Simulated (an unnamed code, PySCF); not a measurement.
This unnamed-code input computes a PBE0/def2-TZVPD energy:

Unnamed-code input:
```yaml
crystal:
  periodic: [false, false, false]
  atoms:
    - {symbol: N, position_ang: [-1.11076460, 0.28030163, 0.08055712]}
    - {symbol: C, position_ang: [0.07200670, -0.43871130, 0.00329552]}
    - {symbol: O, position_ang: [1.12407232, 0.08963808, -0.18420903]}
    - {symbol: H, position_ang: [-1.64926656, -0.04694835, 0.88999938]}
basis:
  gaussian:
    orbitals: def2-TZVPD
hamiltonian:
  xc: {name: PBE0}
magnetization: {spin_polarized: true, initial_magnetization: 2}
output: {forces: true}
```

**Question.** Write the same calculation for PySCF and say what it gives.

**Answer.** 
```python
from pyscf import gto, scf, dft

mol = gto.M(
    atom='''
    N    -1.11076460    0.28030163    0.08055712
    C     0.07200670   -0.43871130    0.00329552
    O     1.12407232    0.08963808   -0.18420903
    H    -1.64926656   -0.04694835    0.88999938
    ''',
    basis='def2-tzvpd',
    charge=0,
    spin=2,
    verbose=4,
)

mf = dft.UKS(mol, xc='pbe0').density_fit(auxbasis='def2-universal-jkfit')
mf.grids.level = 3
mf.conv_tol = 1e-9
mf.max_cycle = 100
mf.max_memory = 1500
mf.kernel()
if not mf.converged:
    mf = mf.newton()
    mf.kernel(mf.make_rdm1())
for _ in range(2):
    mo, _, stable, _ = mf.stability(return_status=True)
    if stable:
        break
    mf.kernel(mf.make_rdm1(mo, mf.mo_occ))
mf.analyze()
```
It gives -168.43384 Eh, and the unnamed code -168.43383 Eh, a difference of 0.01 mEh, from the treatment of integrals and grids.
